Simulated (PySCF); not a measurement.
C3HF4O3S (doublet state).
Geometry (GFN2-xTB, Å), atoms numbered from 1 in this order:
```
atom  x, y, z in Å
O1     2.9468    0.7640    1.4153
S2     1.7597    0.0118    1.5674
O3     1.6653   -1.0622    0.2308
C4     0.5900   -0.8634   -0.5413
C5    -0.0761    0.4313   -0.2420
F6     0.1891    1.3910   -1.2254
C7    -1.6206    0.3010   -0.2070
F8    -2.2399    1.4554   -0.0093
F9    -1.9704   -0.5232    0.7908
F10   -2.0889   -0.2312   -1.3374
O11    0.3951    0.8638    0.9580
H12    0.4511   -1.4508   -1.4258
```

The hyperfine couplings belong to this conformer and change with its torsions.

The species is `O=[S@@]1O[CH][C@@](F)(C(F)(F)F)O1` [radical].

Computed with UKS B3LYP, pcH-1 on C F H O S, non-relativistic, mean-field spin-orbit, GIAO in PySCF. Isolated species at its GFN2-xTB geometry (one conformer only). Couplings are sensitive to structure, and on GFN2-xTB geometries they can be far from those on DFT ones. Stability of the SCF solution: not tested.

Question: Give the principal g shifts and their parts.

Answer: 
```tsv
Δg (ppm)	1	2	3
relativistic mass correction	-219	-219	-219
gauge correction	17	59	47
orbital Zeeman/spin–orbit	-84	540	1868
total	-286	381	1696
```

So g = 2.00203, 2.00270, 2.00402 and g_iso = 2.00292; the tensor is rhombic: the two nearest values differ by 34 % of g3 − g1. 

Question: Average each term over the three axes. Which is largest in size?

Answer: The orbital-Zeeman/spin–orbit term 775, the mass correction -219 and the gauge correction 41 ppm, for a total of 597 ppm. The orbital-Zeeman/spin–orbit term is the largest in size. The mass correction is the same along every axis, so the anisotropy comes from the other two: their spans along these axes are 42 (gauge) and 1952 ppm (orbital Zeeman/spin–orbit).

Question: At 9.325 GHz, how far is the centre of the isotropic spectrum from where a free electron (g = 2.002319) resonates?

Answer: B = hν/(g μB) with μB/h = 13.99624 MHz/mT gives 332.74 mT for the free electron and 332.64 mT at g_iso, 0.10 mT lower.

Question: What effective moment and Curie constant follow for a powder?

Answer: With the mean of g² = 4.0117 and S(S+1) = 0.75: μ_eff = √(⟨g²⟩S(S+1)) = 1.735 μB and χT = 0.12505·⟨g²⟩·S(S+1) = 0.376 cm³ K/mol (cgs; spin-Hamiltonian part alone).

Question: In a frozen sample, at which fields do the three g values resonate at 9.5, 34, 94 and 263 GHz (hyperfine left aside), and which band first spreads them over more than twice a line width of 0.3 mT?

Answer: 
```tsv
band	GHz	B(g3) mT	B(g2) mT	B(g1) mT	spread mT
X	9.5	338.70	338.92	339.03	0.34
Q	34.0	1212.18	1212.97	1213.38	1.20
W	94.0	3351.31	3353.52	3354.63	3.32
J	263.0	9376.55	9382.71	9385.83	9.28
```

The spread grows in proportion to the frequency. Q band is the first where it exceeds 0.6 mT.

The Mulliken spin populations are largest on C4 (+0.87) and O3 (+0.13). C4 is the only atom above +0.15. The angles at C4 add up to 357.7°, so it is nearly planar; its axial dipolar tensor and the negative coupling of its proton fit spin in a p orbital normal to that plane.

The HOMO–LUMO gaps are 4.25 eV among the α and 6.42 eV among the β orbitals.

The PySCF run behind this (12 atoms in its input) needed 2.1 min (wall time) on one thread of Arm Neoverse V1, with a peak memory of 1.2 GiB. The host was shared, so the time is rough.
